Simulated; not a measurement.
Input:

Input:
```yaml
crystal:
  periodic: [false, false, false]
  atoms:
    - {symbol: Si, position_ang: [1.49998765, 0.46525336, 0.00127246]}
    - {symbol: C, position_ang: [-0.19490681, -0.06814096, -0.00154255]}
    - {symbol: N, position_ang: [-1.33123551, -0.42575197, -0.00345356]}
basis:
  gaussian:
    orbitals: def2-TZVP
hamiltonian:
  xc: b3lyp
  dispersion: d3bj
total_charge: -1
relax: {f_tol: 0.002, max_steps: 150}
```

Question: Which total energy does the run end on?

Answer: -382.36080 Eh (B3LYP-D3(BJ)/def2-TZVP), for the restricted closed-shell singlet of linear SiCN⁻. With two electrons in a degenerate π pair, the triplet is expected to lie lower; this run does not compute it. The basis has 99 functions. The run takes around 80 core-seconds (rough).
